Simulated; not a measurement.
Someone proposes this structure and relaxes it. Ga(Me)2 (intended: SMILES [CH3][Ga][CH3]), torsions set: C2-Ga1-C6-H7 = 180 deg, C6-Ga1-C2-H3 = 120 deg.

```xyz
9

Ga     0.7145    -0.1022     0.8508
C      1.4234     0.2084    -1.1685
H      2.0176     1.1210    -1.2512
H      0.5994     0.2683    -1.8801
H      2.0532    -0.6441    -1.4348
C     -1.4206    -0.1918     1.1713
H     -1.6136    -0.3520     2.2360
H     -1.8443    -1.0321     0.6144
H     -1.9295     0.7245     0.8621
```
Charge 0, spin multiplicity 2.

Task: Describe the outcome of relaxing it with PBE/def2-TZVP, unrestricted.

Result: After 6 energy evaluations the energy has fallen by 4.63 kcal/mol and the intended bonds are there. The end point (Cs): first-order saddle, 48i cm⁻¹. The set torsions now read -179, 120°. The lowest imaginary mode moves mainly H3, H5, H4.
Followed downhill from there, the structure relaxes by a further 0.11 kcal/mol and now the bonds are those of the previous point (now against before: another conformation, C–Ga–C–H torsions 58/59/179/180° against 1/58/59/120/122/179°). The end point (essentially C2v; Cs as detected, with a slight residual methyl twist): minimum. The set torsions now read -179, 59°.

Final geometry:
Bonds (Å): Ga1–C2 2.019, Ga1–C6 2.019, C2–H3 1.102, C2–H4 1.102, C2–H5 1.096, C6–H7 1.096, C6–H8 1.102, C6–H9 1.102; angles (°): C2–Ga1–C6 118.2, Ga1–C2–H3 108.5, Ga1–C2–H4 108.6, Ga1–C2–H5 112.9, H3–C2–H4 108.2, H3–C2–H5 109.2, H4–C2–H5 109.3, Ga1–C6–H7 112.9, Ga1–C6–H8 108.5, Ga1–C6–H9 108.6, H7–C6–H8 109.2, H7–C6–H9 109.3, H8–C6–H9 108.2.

At the end point <S²> = 0.75. Bonds are judged by distance (1.2 times the sum of covalent radii, 1.32 for bridging hydrogen, 1.5 where pieces are held stiffly; atoms across a flat four-ring of two O, N, S or halogen bridges, and doubly bridged s-block atoms, are not joined).
